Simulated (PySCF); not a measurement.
**`B[O][SnH3]`, BH5OSn: shieldings with and without spin–orbit coupling**

Molfile (atoms numbered from 1):
```
BH5OSn
     RDKit          3D

  8  7  0  0  0  0  0  0  0  0999 V2000
    1.6280   -0.2107    0.3860 B   0  0  0  0  0  0  0  0  0  0  0  0
    0.5247    0.5118    0.6037 O   0  0  0  0  0  0  0  0  0  0  0  0
   -1.2883    0.2231   -0.2383 Sn  0  0  0  0  0  4  0  0  0  0  0  0
    1.6283   -1.1631   -0.3820 H   0  0  0  0  0  0  0  0  0  0  0  0
    2.6426    0.1037    0.9790 H   0  0  0  0  0  0  0  0  0  0  0  0
   -1.5961    1.6698   -1.0893 H   0  0  0  0  0  0  0  0  0  0  0  0
   -1.1439   -1.1495   -1.2453 H   0  0  0  0  0  0  0  0  0  0  0  0
   -2.3373   -0.0037    1.0883 H   0  0  0  0  0  0  0  0  0  0  0  0
  1  2  1  0
  2  3  1  0
  1  4  1  0
  1  5  1  0
  3  6  1  0
  3  7  1  0
  3  8  1  0
M  END
```

Method: GIAO shieldings at PBE0/pcJ-1 (dyall-v2z on Sn), gas phase, Gaussian nuclear model, structure from PBE0-D3(BJ)/def2-SVP; PySCF 2.14 with density-fitted X2C routines.

Equivalent atoms are averaged.

Isotropic shieldings, without relativity:
```json
{"atoms": "Sn3", "σ (ppm)": "2740"}
{"atoms": "O2", "σ (ppm)": "113.7"}
{"atoms": "B1", "σ (ppm)": "49.5"}
{"atoms": "H4/H5", "σ (ppm)": "25.69"}
{"atoms": "H6/H7/H8", "σ (ppm)": "26.19"}
```

(1) How do these values change with scalar relativity and with spin–orbit coupling?

(2) How much does spin–orbit coupling lower the total energy, and what happens to the HOMO–LUMO gap?

Answers

(1) 
```tsv
atoms	place against the nearest atom past Zn	scalar change	spin change	σ, full (ppm)
Sn3	itself	-36	+851	3555
O2	bonded	-10.2	+10.2	113.7
B1	2 bonds away	+0.5	+0.5	50.5
H4/H5	3 bonds away	+0.01	-0.23	25.47
H6/H7/H8	bonded	-0.50	-1.95	23.74
```

Scalar change: spin-free X2C less non-relativistic. Spin change: spin–orbit X2C less spin-free X2C; at a heavy nucleus it also holds the spin-dependent field terms, which shield all compounds of the element alike (a few ppm at F already). Among H and C the largest spin change is at H6/H7/H8 (bonded): deshielded by 1.95 ppm, so its chemical shift rises against a spin-free estimate.

(2) With screened-nuclear spin–orbit coupling the energy falls by 22.8 eV, nearly all of it in the cores of the heavy atoms; the gap goes from 7.08 to 7.07 eV.

Run times: 3 timed runs behind this (PBE0/pcJ-1 Sn:dyall-v2z NMR shielding; inputs of 8 atoms) took 22 to 74 s of wall time each, on one thread of Arm Neoverse V2. The hosts were shared with other jobs.
